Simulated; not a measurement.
`BSC(=C)Cl` + H₂ → `BSC=C` + HCl at 700 K and 1 bar (hydrogenolysis of a C–Cl bond).

Gas-phase electronic energies from the program, PBE0-D4/def2-TZVP geometries. CCSD(T)/CBS is the MP2 limit (def2-TZVPP, def2-QZVPP) plus CCSD(T) − MP2 in def2-TZVPP, frozen cores. This one scheme is used for every species. Each species was taken in one conformer, which may not be the lowest.

```csv
species,CCSD(T)/CBS energy (Eh),H − E (kJ/mol),S (J/(mol·K))
`BSC(=C)Cl`,-960.84027,216.9,441.4
H₂,-1.17544,46.8,155.3
`BSC=C`,-501.66856,233.0,395.9
HCl,-460.38127,38.4,211.8
```

H − E and S are ideal-gas, rigid-rotor, harmonic terms from PBE0-D4/def2-TZVP, for one conformer and one mirror image of each species. For small species the MP2-based limit differs from directly extrapolated CCSD(T) by up to some mEh (0.8 for H₂); such offsets cancel only in part. 1 Eh = 2625.50 kJ/mol, R = 8.31446 J/(mol·K).

By hand: ΔE, ΔH, ΔS and ΔG.

ΔE = (-501.66856) + (-460.38127) − (-960.84027) − (-1.17544) = -0.03412 Eh = -89.6 kJ/mol. Δ(H − E) = 233.0 + 38.4 − 216.9 − 46.8 = 7.7, so ΔH = -81.9 kJ/mol. ΔS = 395.9 + 211.8 − 441.4 − 155.3 = 11.0 J/(mol·K). ΔG = -81.9 − 700 × (11.0)/1000 = -89.6 kJ/mol.

By hand: the equilibrium constant, and the temperature at which ΔG would vanish if ΔH and ΔS stayed fixed.

log₁₀ K = −ΔG/(RT ln 10) = 6.7. ΔH and −TΔS have one sign here, so there is no such temperature.

The number of gas molecules stays the same, so ΔS is small and ΔH decides. A doubt of 5 kJ/mol in ΔE shifts log₁₀ K by 0.4 here. Other conformers and mirror images would add mixing entropy, several J/(mol·K) or more a flexible species. Modes under 60 cm⁻¹, often nearly free rotors, make the harmonic entropy too high. These are equilibria of isolated gas molecules and say nothing of rates. Largest T1 diagnostic: 0.014 (customary marks: 0.02 for closed shells, 0.045 for open ones).

ΔS is within the doubt of such terms, so its sign, and with it that verdict, could turn.

Wall times of runs on species here (2 to 9 atoms): CCSD(T)/def2-QZVPP single point (2 runs), 0.15 to 0.95 s each on 2 threads; PBE0-D4/def2-TZVP relaxation (4 runs), 0.15 to 28 s each on 2 to 4 threads; MP2/def2-QZVPP single point (2 runs), 18 to 22 s each on 2 to 4 threads; PBE0-D4/def2-TZVP vibrational analysis (4 runs), 0.15 s to 1.8 min each on 2 to 4 threads. They ran on AMD EPYC 7B13 or Intel Xeon Platinum 8259CL (where recorded). Some hosts were shared with other jobs. The program was a development build.
